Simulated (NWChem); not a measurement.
System: C4H5FO; SMILES O1[C@@H](C)C=C1F

```xyz
11

C     -0.1166     2.0947     0.5091
C      0.0749     0.9528    -0.4480
C      1.1312    -0.0942    -0.1688
C      0.0859    -0.9148    -0.0231
F     -0.1414    -2.1670     0.2390
O     -0.9542    -0.0943    -0.2454
H     -1.0658     2.6153     0.3124
H      0.7033     2.8197     0.3922
H     -0.1142     1.7297     1.5462
H      0.0110     1.2704    -1.5016
H      2.2129    -0.1367    -0.1192
```
Atoms are numbered in this order, from 1.

Level: PBE0/def2-SVP (NWChem), optimised geometry, unscaled harmonic frequencies. 

List the harmonic frequencies with IR intensities, and the thermochemistry.


| frequency (cm⁻¹) | IR intensity (km/mol) |
|---|---|
| 162 | 1.7 |
| 253 | 0.3 |
| 323 | 3.8 |
| 479 | 3.1 |
| 498 | 4.0 |
| 643 | 44.5 |
| 687 | 16.9 |
| 728 | 8.8 |
| 831 | 7.2 |
| 877 | 28.4 |
| 1029 | 16.9 |
| 1052 | 18.1 |
| 1113 | 67.4 |
| 1135 | 10.8 |
| 1177 | 21.4 |
| 1235 | 0.4 |
| 1354 | 52.3 |
| 1402 | 77.3 |
| 1443 | 105.9 |
| 1455 | 5.8 |
| 1468 | 57.5 |
| 1786 | 271.4 |
| 3064 | 10.3 |
| 3107 | 16.2 |
| 3163 | 7.1 |
| 3175 | 9.9 |
| 3340 | 8.0 |

| Quantity | Value |
|---|---|
| zero-point energy | 52.8 kcal/mol |
| thermal correction to the enthalpy at 298.15 K (with zero-point energy) | 56.9 kcal/mol |
| heat capacity Cv | 19.6 cal/(mol K) |
| entropy at 298.15 K and 1 atm (symmetry number 1) | 74.0 cal/(mol K) |
| dipole moment | 2.08 D |

Rigid rotor and harmonic oscillator.
